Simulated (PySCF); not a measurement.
BF2, SMILES F[B-]F (connectivity only; charge and spin as stated), charge -1, multiplicity 1. Heavy atoms are numbered as in [B-:1]([F:2])[F:3].

The structure is a stationary point at PBE0-D3(BJ)/def2-TZVPD.

These are PBE0/def2-TZVPD (PySCF) values and carry that method's errors.

Mulliken values depend strongly on the basis, most of all with diffuse functions as here. ESP charges are fitted to the potential on shells at 1.4 to 2.0 van der Waals radii. Atomic charges (e), one atom of each kind:

```
atom    IAO  ESP fit  Mulliken  meta-Löwdin
----  -----  -------  --------  -----------
B1    -0.17    -1.06     -0.24   (withheld)
F2    -0.41     0.03     -0.38   (withheld)
```

Question: Complete the blanks. (An estimate is asked for; the answer gives what the named calculation found.)

Answer: 
- B1, meta-Löwdin: -0.18
- F2, meta-Löwdin: -0.41
